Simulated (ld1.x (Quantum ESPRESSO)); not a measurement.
# Building the RRKJ potential for Ge (Z = 32) (PBEsol, scalar-relativistic).

Input for ld1.x (Quantum ESPRESSO) 7.5:

```
&input
   title='Ge', zed=32., rel=1, dft='PBESOL', iswitch=3,
   config='[Ar] 3d10 4s2 4p2',
   nld=3, rlderiv=0.80, eminld=-4.0, emaxld=5.0, deld=0.02
 /
 &inputp
   pseudotype=2, tm=.false., lloc=-1, rcloc=0.50,
   nlcc=.false.,
   file_pseudopw='Ge.UPF', file_wfcaegen='ae.wfc', file_wfcncgen='nc.wfc', file_beta='beta', file_chi='chi'
 /
3
4S  1  0   2.00   0.00  0.70  0.70  0.0
4P  2  1   2.00   0.00  0.70  0.70  0.0
3D  3  2  10.00   0.00  0.60  0.60  0.0
 &test
   configts(1)='3d10 4s2 4p2'
 /
```

Command:

```bash
ld1.x < Ge.in > Ge.out
```

Resulting log (shortened: banner, matrices, multipoles, cross overlaps and the repeated all-electron block are left out):

```
[... start of the log left out ...]

     Ekin =    4270.140783 Ry,    2135.070392 Ha,   58098.225088 eV
     Encl =  -10112.824798 Ry,   -5056.412399 Ha, -137591.990814 eV
     Eh   =    1803.960466 Ry,     901.980233 Ha,   24544.132508 eV
     Exc  =    -155.866385 Ry,     -77.933193 Ha,   -2120.670205 eV

     normalization and overlap integrals

     s(1S/1S) =  1.000000  <r> =   0.0470  <r2> =    0.0030  r(max) =   0.0309
     s(2S/2S) =  1.000000  <r> =   0.2102  <r2> =    0.0521  r(max) =   0.1754
     s(2P/2P) =  1.000000  <r> =   0.1838  <r2> =    0.0414  r(max) =   0.1418
     s(3S/3S) =  1.000000  <r> =   0.6247  <r2> =    0.4503  r(max) =   0.5402
     s(3P/3P) =  1.000000  <r> =   0.6474  <r2> =    0.4936  r(max) =   0.5402
     s(3D/3D) =  1.000000  <r> =   0.7368  <r2> =    0.6976  r(max) =   0.5012
     s(4S/4S) =  1.000000  <r> =   2.1153  <r2> =    5.1783  r(max) =   1.7494
     s(4P/4P) =  1.000000  <r> =   2.8834  <r2> =    9.9356  r(max) =   2.2184

     ------------------------ End of All-electron run ------------------------

     --------------------- Generating NC pseudopotential ---------------------

      Generating local potential from pseudized AE potential:
      Matching radius rcloc =   0.5000

      Local pseudo, rcloc= 0.501 Estimated cut-off energy=    96.52 Ry

      Wfc   4S  rcut= 0.694  Estimated cut-off energy=      311.71 Ry
     l=   0 Node at 0.07880838
      This function has    1 nodes for 0 < r <    0.694

 %%%%%%%%%%%%%%%%%%%%%%%%%%%%%%%%%%%%%%%%%%%%%%%%%%%%%%%%%%%%%%%%%%%%%%%%%%%%%%
     Error in routine compute_phi (1):
     phi has nodes before r_c
 %%%%%%%%%%%%%%%%%%%%%%%%%%%%%%%%%%%%%%%%%%%%%%%%%%%%%%%%%%%%%%%%%%%%%%%%%%%%%%

     stopping ...
```

The run stopped because the RRKJ expansion in Bessel functions gave a pseudo-wave with a node inside its radius.

The run took about 0.14 s on one core of a shared server CPU.
